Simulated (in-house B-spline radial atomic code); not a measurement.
Inner levels of americium as electrons are removed. A shift is the extra binding of the orbital against the neutral atom ([Rn] 5f7 7s2). The density at the nucleus is averaged over the nuclear charge. Computed with a radial B-spline atomic code at the basis-set limit: Dirac-Hartree-Fock, average of the configuration, finite nuclei.

```
  ion   configuration  shift of 4s1/2 (eV)  shift of 2s1/2 (eV)  shift of 3d3/2 (eV)  radius of 4s1/2 (bohr)  radius of 2s1/2 (bohr)  radius of 3d3/2 (bohr)  Σ<r²> (bohr²)
Am36+  [Kr] 4d10 4f13              1113.12              1201.16              1172.78                  0.3002                0.053752                  0.1292         4.0538
Am37+  [Kr] 4d10 4f12              1182.18              1280.67              1252.33                 0.29922                0.053753                 0.12913          3.887
Am38+  [Kr] 4d10 4f11              1252.13              1361.69               1333.3                 0.29823                0.053755                 0.12906         3.7262
Am39+  [Kr] 4d10 4f10              1322.96              1444.19              1415.67                 0.29723                0.053757                 0.12898         3.5712
Am40+   [Kr] 4d10 4f9                    ?                    ?                    ?                       ?                       ?                       ?              ?
Am41+   [Kr] 4d10 4f8              1467.23              1613.67              1584.59                 0.29519                 0.05376                 0.12882         3.2769
Am42+   [Kr] 4d10 4f7                    ?                    ?                    ?                       ?                       ?                       ?              ?
Am43+   [Kr] 4d10 4f6                    ?                    ?                    ?                       ?                       ?                       ?              ?
Am44+   [Kr] 4d10 4f5              1689.98              1878.99              1848.26                 0.29205                0.053765                 0.12855         2.8715
Am45+   [Kr] 4d10 4f4              1765.89              1970.37              1938.86                 0.29099                0.053767                 0.12845          2.745
```

(1) Fill in the row of Am40+.

(2) Fill in the row of Am42+.

(3) Fill in the row of Am43+.

Results:

(1) shift of 4s1/2 (eV): 1394.67; shift of 2s1/2 (eV): 1528.19; shift of 3d3/2 (eV): 1499.44; radius of 4s1/2 (bohr): 0.29621; radius of 2s1/2 (bohr): 0.053758; radius of 3d3/2 (bohr): 0.12891; Σ<r²> (bohr²): 3.4215.

(2) shift of 4s1/2 (eV): 1540.64; shift of 2s1/2 (eV): 1700.63; shift of 3d3/2 (eV): 1671.11; radius of 4s1/2 (bohr): 0.29415; radius of 2s1/2 (bohr): 0.053762; radius of 3d3/2 (bohr): 0.12873; Σ<r²> (bohr²): 3.1372.

(3) shift of 4s1/2 (eV): 1614.9; shift of 2s1/2 (eV): 1789.07; shift of 3d3/2 (eV): 1759; radius of 4s1/2 (bohr): 0.29311; radius of 2s1/2 (bohr): 0.053764; radius of 3d3/2 (bohr): 0.12864; Σ<r²> (bohr²): 3.0022.

Time and hardware: 11 timed runs behind this needed 0.57 to 2.2 s of wall time each (median 0.77 s), on one thread (processor not recorded).
